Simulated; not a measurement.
Cost and result for the atomization energy of CH₆BClSn, SMILES `B[CH2][SnH2][Cl]` (10 atoms, 9 bonds).

```xyz
10

B    -1.1292   -0.4014   -1.0260
C     0.3812   -0.2647   -0.9417
Sn    0.5012    0.2070    1.1864
Cl    0.9200    2.5003    1.2663
H    -1.8176    0.5662   -1.1863
H    -1.6541   -1.4612   -0.8275
H     0.8532    0.6145   -1.3824
H     0.9975   -1.1584   -1.0453
H     1.8628   -0.5594    1.8612
H    -0.9150   -0.0429    2.0954
```

Total charge 0; spin multiplicity 1. Correlated methods include outer-core shells of Sn, which these sets cover unevenly. Sn takes the def2 core potential. The structure was optimised at the PBE0-D4/def2-TZVP level. It is one conformer, not always the lowest. Program: an electronic-structure code. All runs use 4 threads of an Arm Neoverse V1 on a shared host. Times are those of one run each, without the atoms' runs, and a repeat can differ threefold. Electronic energies, without spin–orbit coupling; frozen cores. CCSD(T)/CBS adds CCSD(T) − MP2 in def2-TZVPP to the MP2 limit, and its time is that of the two runs behind it. T1 = 0.012. With those shells the extrapolation isn't a true limit. B3LYP takes the VWN-RPA correlation (the form of Gaussian; ORCA's B3LYP/G).

CCSD(T)/CBS is a level of theory with its own doubt, some kJ/mol a heavy atom from the limit and from the frozen cores, so smaller differences don't rank the functionals.

```json
{"level": "PBE-D4/def2-TZVPP (with forces)", "functions": "238", "wall time": "2.6 s"}
{"level": "PBE0-D4/def2-TZVPP", "functions": "238", "wall time": "3.1 s"}
{"level": "B3LYP-D4/def2-TZVPP (with forces)", "functions": "238", "wall time": "4.7 s"}
{"level": "r2SCAN-D4/def2-TZVPP (with forces)", "functions": "238", "wall time": "5.5 s"}
{"level": "B2PLYP/def2-TZVPP", "functions": "238", "wall time": "6 s"}
{"level": "ωB97X-V/def2-TZVPP", "functions": "238", "wall time": "8.5 s"}
{"level": "ωB97M-V/def2-TZVPP (with forces)", "functions": "238", "wall time": "12 s"}
{"level": "MP2/def2-QZVPP", "functions": "446", "wall time": "20 s"}
{"level": "CCSD(T)/def2-TZVPP", "functions": "238", "wall time": "2.7 min"}
{"level": "CCSD(T)/CBS(def2)", "functions": "–", "wall time": "3.1 min"}
```

(1) What atomization energy does each give, and how far from CCSD(T)/CBS? (An estimate is asked.)

Answers

(1) The program gave:
```csv
level,atomization (kJ/mol),difference from CCSD(T)/CBS,per bond
PBE-D4/def2-TZVPP (with forces),3178.1,7.0,0.8
PBE0-D4/def2-TZVPP,3158.6,-12.5,-1.4
B3LYP-D4/def2-TZVPP (with forces),3153.0,-18.1,-2.0
r2SCAN-D4/def2-TZVPP (with forces),3173.7,2.6,0.3
B2PLYP/def2-TZVPP,3117.0,-54.1,-6.0
ωB97X-V/def2-TZVPP,3178.1,7.0,0.8
ωB97M-V/def2-TZVPP (with forces),3169.7,-1.4,-0.2
MP2/def2-QZVPP,3148.8,-22.3,-2.5
CCSD(T)/def2-TZVPP,3094.1,-77.0,-8.6
CCSD(T)/CBS(def2),3171.1,0.0,0.0
```

In def2-TZVPP, CCSD(T) changes the Hartree–Fock value by +692.8 kJ/mol (the triples alone add +39.9 kJ/mol) and MP2 changes it by +701.7 kJ/mol; breaking electron pairs costs correlation energy, which Hartree–Fock lacks. The D4 term adds +35.3 kJ/mol with B3LYP and +18.6 kJ/mol with PBE0; it sums over pairs of atoms, weighted by their polarisabilities, and B3LYP, whose exchange is more repulsive, gets the larger term. From PBE to PBE0 (25 % exact exchange), in def2-TZVPP and without D4, the atomization energy moves by −16.3 kJ/mol: exact exchange takes away binding that semilocal exchange gives to molecules.

Spin–orbit coupling would lower the free Sn atoms strongly, and the atomization energy with them, by more than many differences here. For some Ge, Se and Sn compounds the MP2-based and the directly extrapolated limit differ by 10 to 25 kJ/mol.
